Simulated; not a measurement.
The numbers below are computed, except where a source is named.
Ta33+, configuration [Kr] 4d4. Level of theory: scalar-relativistic Kohn-Sham, r2SCAN, spin-polarised, spherical densities, finite nucleus; open shells are filled with parallel spins first (spin-orbit coupling, left out, can overturn this in heavy ions); meta-GGA in the generalised Kohn-Sham scheme; Fermi nuclear charge, rms radius 5.3507 fm (a radial shooting solver on a logarithmic mesh with Libxc functionals).

Radial electron density D(r) = 4 pi r^2 rho(r):

r (bohr)  D(r) (e/bohr)  spin D(r)
0.001013          7.391  -0.000101
0.001151          8.997  -0.000122
0.001308          10.92  -0.000148
0.001487          13.21  -0.000179
0.00169           15.93  -0.000215
0.001936          19.34  -0.000260
0.0022            23.10  -0.000309
0.002501          27.45  -0.000365
0.002842          32.41  -0.000428
0.00323           38.02  -0.000498
0.003672          44.25  -0.000575
0.004173          51.05  -0.000656
0.004743          58.30  -0.000740
0.00539           65.85  -0.000821
0.006127          73.44  -0.000894
0.006963          80.76  -0.000949
0.007914          87.41  -0.000968
0.008995          92.99  -0.000923
0.01022           97.09  -0.000763
0.01162           99.39  -0.000387
0.01321           99.72   0.000389
0.01513           98.09    0.00206
0.0172            95.18    0.00514
0.01954           91.86     0.0110
0.02221           89.31     0.0218
0.02525           88.85     0.0416
0.02869           91.60     0.0769
0.03261           98.01      0.138
0.03706           107.6      0.241
0.04212           118.5      0.407
0.04788           128.1      0.665
0.05441           133.5       1.04
0.06185           132.6       1.57
0.07029           125.3       2.25
0.07989           114.5       3.04
0.0908            104.5       3.84
0.1032            100.3       4.48
0.1182            104.0       4.72
0.1344            112.5       4.29
0.1527            118.9       3.19
0.1736            116.3       1.66
0.1973            101.8      0.320
0.2242            79.46   -0.00990
0.2548            57.93       1.31
0.2896            44.73       4.30
0.3292            41.33       8.08
0.3741            42.53       11.2
0.4252            41.21       12.1
0.4833            34.04       10.6
0.5493            23.00       7.59
0.6243            12.44       4.36
0.7096            5.286       1.99
0.8064            1.728      0.708
0.9239           0.3844      0.174
1.05            0.06733     0.0337
1.193          0.008287    0.00460
1.356         0.0006879   0.000424

D(r) has 4 maxima, at r = 0.0127, 0.0571, 0.158, 0.386 bohr, and minima at 0.0243, 0.104, 0.329 bohr, inside which lie 1.90, 11.04, 29.39 electrons.

The calculation behind this took 0.12 s (wall time) on one thread (processor not recorded).
